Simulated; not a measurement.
Valence configurations of Es+ (all share [Rn]). Calculated with a radial shooting solver on a logarithmic mesh with Libxc functionals: Dirac Kohn-Sham, PBE, spin-unpolarised, spherical densities, finite nucleus; open shells are shared between the two j in proportion to 2j + 1; Fermi nuclear charge, rms radius 5.85 fm (estimated from 0.836 A^(1/3) + 0.57 fm). Energies are relative to 5f11 7s1; eigenvalues in eV.

valence                   E (eV)  e(5f5/2)  e(5f7/2)  e(6d3/2)  e(6d5/2)  e(7p1/2)
5f11 7s1                   0.000   -12.123   -10.337         -         -         -
5f11 7p1                   4.264   -13.763   -11.973         -         -    -6.872
5f11 7s0.5 7p0.5           2.114   -12.953   -11.165         -         -    -6.432
5f10.5 6d0.5 7s0.5 7p0.5   4.949   -15.120   -13.281    -8.081    -7.372    -6.712
5f8.5 6d0.5 7s0.5 7p2.5   33.198   -30.274   -28.218   -15.031   -13.789    -9.900
5f10 7s2                   3.701   -17.846   -15.953         -         -         -
5f11 6d1                   3.132   -11.213    -9.431    -6.185    -5.629         -
5f12                       0.141    -7.271    -5.591         -         -         -
5f10 7p2                  13.697   -20.987   -19.088         -         -    -8.517
5f11 6d0.5 7s0.5           1.552   -11.641    -9.857    -6.444    -5.866         -

NIST lists [Rn] 5f11 7s1 as the ground configuration; this level of theory agrees among the configurations tried. The energies are those of spherical spin-averaged densities, not of single terms.

Run times: 10 timed runs behind this took 0.28 to 0.33 s of wall time each (median 0.3 s), on one thread (processor not recorded).
